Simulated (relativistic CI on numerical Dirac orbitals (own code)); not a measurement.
Forbidden transitions in Mc⁴⁷⁺

Computed by Dirac-Coulomb-Breit CI, orbitals from a KLI potential per configuration, QED by a radiative potential, unscaled Slater integrals (own radial code, finite nucleus).

CI space (outside the closed core [Kr] 4d10): 4f¹⁴5s²5p⁶, 4f¹⁴5s²5p⁵5d, 4f¹⁴5s²5p⁵5f, 4f¹⁴5s5p⁶5d, 4f¹⁴5s²5p⁵5g, 4f¹⁴5s5p⁶5f, 4f¹⁴5s²5p⁵6s, 4f¹⁴5s5p⁶5g, 4f¹⁴5s²5p⁵6p, 4f¹⁴5s²5p⁵6d, 4f¹⁴5s5p⁶6s, 4f¹³5s²5p⁶5d, 4f¹⁴5s²5p⁵6f, 4f¹⁴5s5p⁶6p, 4f¹⁴5p⁶5d5f, 4f¹⁴5p⁶5d², 4f¹⁴5p⁵5d³, 4f¹⁴5p⁵5d²5f, 4f¹⁴5p⁵5d²5g, 4f¹⁴5p⁵5d²6s, 4f¹⁴5p⁶5f², 4f¹⁴5p⁵5d5f², 4f¹⁴5p⁵5f³, 4f¹⁴5p⁵5f²5g, 4f¹⁴5p⁵5f²6s, 4f¹⁴5p⁶5g², 4f¹⁴5p⁵5d5g², 4f¹⁴5p⁵5f5g², 4f¹⁴5p⁵5g³, 4f¹⁴5p⁵5g²6s. Double excitations out of closed p, d and f shells are left out; levels of such configurations are missing from the list, as are those of other unlisted configurations, and high levels can miss mixing partners. These lack a partner that the ground configuration has and come out too high: 4f¹⁴5s²5p⁵6p, 4f¹⁴5s²5p⁵6d, 4f¹³5s²5p⁶5d, 4f¹⁴5s²5p⁵6f.

```csv
λ vac (nm),Lower,Upper,Type,A (s⁻¹),log gf
1.5656,4f¹⁴5s²5p⁵5d ³F°4 [6],4f¹³5s²5p⁶5d ³G°5 [88],E2,2.17e+08,-4.06
1.5715,4f¹⁴5s²5p⁵5d ¹D°2 [7],4f¹³5s²5p⁶5d ¹F°3 [86],E2,3.46e+08,-4.05
1.5716,4f¹⁴5s²5p⁵5d ¹D°2 [7],4f¹³5s²5p⁶5d ³F°4 [85],E2,2.35e+08,-4.11
1.5731,4f¹⁴5s²5p⁵5d ³P°1 [3],4f¹³5s²5p⁶5d ³F°3 [64],E2,3.17e+08,-4.08
1.5746,4f¹⁴5s²5p⁵5d ³F°4 [6],4f¹³5s²5p⁶5d ³H°6 [83],E2,6.57e+08,-3.50
1.5765,4f¹⁴5s²5p⁵5d ³D°2 [5],4f¹³5s²5p⁶5d ³G°4 [65],E2,4.52e+08,-3.82
1.5789,4f¹⁴5s²5p⁵5d ³D°2 [5],4f¹³5s²5p⁶5d ³F°3 [64],E2,2.64e+08,-4.16
1.5802,4f¹⁴5s²5p⁵5d ³D°3 [8],4f¹³5s²5p⁶5d ³G°5 [88],E2,3.99e+08,-3.78
1.5810,4f¹⁴5s²5p⁵5d ³F°3 [4],4f¹³5s²5p⁶5d ³H°5 [63],E2,6.31e+08,-3.59
1.5814,4f¹⁴5s²5p⁵5d ³D°3 [8],4f¹³5s²5p⁶5d ³F°4 [85],E2,3.16e+08,-3.97
1.5817,4f¹⁴5s²5p⁵5d ³P°1 [3],4f¹³5s²5p⁶5d ³P°2 [62],E2,2.92e+08,-4.26
1.8364,4f¹⁴5s5p⁶5d ³D1 [24],4f¹⁴5p⁶5d² ³F3 [112],E2,1.50e+09,-3.28
1.8410,4f¹⁴5s5p⁶5d ³D2 [25],4f¹⁴5p⁶5d² ³F3 [112],E2,1.36e+09,-3.32
1.8473,4f¹⁴5s5p⁶5d ³D2 [27],4f¹⁴5p⁶5d² ³F3 [112],E2,1.41e+09,-3.30
1.9791,4f¹⁴5s5p⁶5d ³D1 [24],4f¹⁴5p⁶5d² ³F2 [110],E2,1.68e+09,-3.31
1.9791,4f¹⁴5s5p⁶5d ³D3 [28],4f¹⁴5p⁶5d² ³F3 [112],E2,1.72e+09,-3.15
1.9844,4f¹⁴5s5p⁶5d ³D2 [25],4f¹⁴5p⁶5d² ³F2 [110],E2,1.85e+09,-3.26
1.9917,4f¹⁴5s5p⁶5d ³D2 [27],4f¹⁴5p⁶5d² ³F2 [110],E2,1.99e+09,-3.23
2.0002,4f¹⁴5s5p⁶5d ¹D2 [29],4f¹⁴5p⁶5d² ³F3 [112],E2,8.73e+08,-3.44
3.6688,4f¹⁴5s²5p⁵5d ³F°4 [6],4f¹⁴5s²5p⁵6s ³P°2 [22],E2,3.99e+08,-3.39
```

Terms are leading LS components. Brackets give the number of a level in order of energy, since labels repeat. The list gives strong lines, with weight on those to low levels, among the lowest 400 of 5922 levels, so that lines to higher ones, which can be the strongest, are missing. Levels whose partners in the same complex of configurations lie outside the list can be far off, and so can their lines. Rates are taken at the computed energies, electric ones in the length gauge.

At this charge energies of transitions that change n are usually good to better than 1 %, and those within a shell (Δn = 0) to a few per cent.

LS names give the leading component of a level, which can be under half, so a name can repeat, a term be missing and a line seem to break the LS rules.

The run behind this took 13 s on one thread of Arm Neoverse N1. The host was shared with other jobs, which can slow a run.
